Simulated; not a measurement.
Reactions of FH₃O₄W, SMILES `[O]=[W]([OH])([OH])([OH])[F]`.

Computed with an electronic-structure code on PBE0-D4/def2-TZVP structures; ΔE is electronic, products minus reactants. CCSD(T)/CBS adds triple-zeta CCSD(T) − MP2 to the extrapolated MP2 energy (def2 sets, frozen cores). This one scheme is used for every species. DFT in def2-TZVPP. def2 core potentials past Kr. For W outer-core shells are correlated without core-valence functions, which leaves a few kJ/mol of doubt a bond. One conformer a species, not always the lowest.

| reaction | r2SCAN-D4 (kJ/mol) | CCSD/CBS(def2) (kJ/mol) |
| --- | --- | --- |
| `[O]=[W]([OH])([OH])([OH])[F]` + CH₃OH → `C[O][W](=[O])([OH])([OH])[F]` + H₂O | -20 | -18 |
| `[O]=[W]([OH])([OH])([OH])[F]` + HCl → `[O]=[W]([OH])([OH])([OH])[Cl]` + H–F | 44 | 34 |
| `[O]=[W]([OH])([OH])([OH])[F]` + HCl → `[O]=[W]([OH])([OH])([F])[Cl]` + H₂O | -10 | -9 |
| `[O]=[W]([OH])([OH])([OH])[F]` + H–F → `[O]=[W]([OH])([OH])([F])[F]` + H₂O | -31 | -21 |

Q: Give the CCSD(T)/CBS values in the same order. (Estimate.)

A: The calculation gave: -21, 26, -13, -20 kJ/mol.

Largest T1 diagnostic: 0.022, for `[O]=[W]([OH])([OH])([OH])[Cl]`.

Wall-clock times of runs on species here: PBE0-D4/def2-TZVP vibrational analysis (8 runs), 0.8 s to 3.3 min each. They ran on 2 to 4 threads of various Arm Neoverse and Intel Xeon processors (where recorded). Some shared hosts; development build.
